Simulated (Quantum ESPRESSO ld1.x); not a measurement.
The californium ion Cf87+, configuration [Ne] 3s1.

All-electron calculation, scalar-relativistic Kohn-Sham, revPBE, spin-unpolarised, spherical densities, point nucleus. Program: ld1.x of Quantum ESPRESSO 7.5.

Energy parts (eV):
| part | energy |
|---|---|
| total | -586364.0 |
| kinetic | 763857.9 |
| electron-nucleus | -1378820.1 |
| Hartree | 34258.8 |
| exchange-correlation | -5660.6 |

Orbitals (lengths in bohr, moments of r in powers of bohr; r(max) is where P^2 peaks):
orbital  occ.  eigenvalue (eV)  <1/r>      <r>    r(max)
1s          2          -145136  139.1  0.01235  0.007180
2s          2         -34851.9  33.18  0.05129   0.04333
2p          6         -29911.9  26.56  0.04854   0.03770
3s          1         -14260.2  13.13   0.1248    0.1183

The highest occupied level is 3s at -14260.2 eV. Summed over all electrons, <r^2> = 0.04182 bohr^2, which gives a Langevin (diamagnetic) susceptibility term of -0.0331 x 10^-6 cm^3/mol. The density falls to 0.001 e/bohr^3 at r = 0.37 bohr.

Run on one thread of a shared host, so times are rough (Intel(R) Xeon(R) Processor @ 2.60GHz): 0.39 s of CPU time, 0.86 s wall, 22 iterations on 2149 mesh points.
